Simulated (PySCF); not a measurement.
Method: TPSSh-D3(BJ)/def2-TZVP // BP86-D3(BJ)/def2-SVP in PySCF 2.14.0. All species are isolated molecules in the gas phase. 

Reference species: [Ti(F)4] (neutral, multiplicity 1).

```json
{
  "HOMO": "-11.38 eV",
  "LUMO": "-3.72 eV",
  "coordination_number": "4",
  "charge on the central atom (meta-Löwdin)": "1.66 e"
}
```

After one change: the HOMO increases by 4.25 eV; the LUMO rises by 1.36 eV; the coordination number hardly moves; the charge on the central atom (meta-Löwdin) falls by 0.28 e.

What was changed between the two runs? The new species is one of these.
A) [Ti(F)2(CH3)2]
B) [Ti(F)3(CH3)]
C) [Ti(CH3)4]
D) [Ti(F)(CH3)3]

D, [Ti(F)(CH3)3]
